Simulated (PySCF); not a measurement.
H2Be (SMILES [BeH2]), singlet, at a GFN2-xTB geometry (such geometries of metal compounds can be far from the true shape); SCAN/aug-cc-pVDZ (PySCF).

This input is right and runs as meant.

The PySCF input:
```python
from pyscf import gto, scf, dft

mol = gto.M(
    atom='''
Be    0.000000    0.000000    0.000000
H     0.000000    0.000000    1.279391
H    -0.000000   -0.000000   -1.279391
''',
    basis='aug-cc-pvdz',
    charge=0,
    spin=0,
    verbose=3,
)

mf = dft.RKS(mol)
mf.xc = 'scan'
mf.kernel()
```

It converges to -15.88727 Eh.

Edit:
```diff
 mf = dft.RKS(mol)
-mf.xc = 'scan'
+mf.xc = 'sccan'
 mf.kernel()
```

Task: Predict the outcome of the edited job.

Result: The functional is misspelt as sccan. The run stops with an error: `KeyError: "LibXCFunctional: name 'SCCAN' not found."`.

Edit:
```diff
 mf.xc = 'scan'
+mf.grids.level = 0
 mf.kernel()
```

Task: Predict the outcome of the edited job.

Result: grids.level = 0 is too coarse. The run ends without an error, but with the wrong result: -15.88587 Eh against -15.88727 Eh for the correct input (0.88 kcal/mol). Signs: electrons on the grid 5.996 in place of 6.000.

Edit:
```diff
 ''',
-    basis='aug-cc-pvdz',
+    basis='aug-cc-vpdz',
     charge=0,
```

Task: What does the program do after this edit?

Result: The basis name is misspelt as aug-cc-vpdz. The run stops with an error: `pyscf.lib.exceptions.BasisNotFoundError: aug-cc-vpdz`.

Edit:
```diff
 mf.xc = 'scan'
+mf.disp = 'd3-bj'
 mf.kernel()
```

Task: What happens when this is run?

Result: The dispersion key is misspelt. The run stops with an error: `ValueError: Unknown dispersion version d3-bj.`.
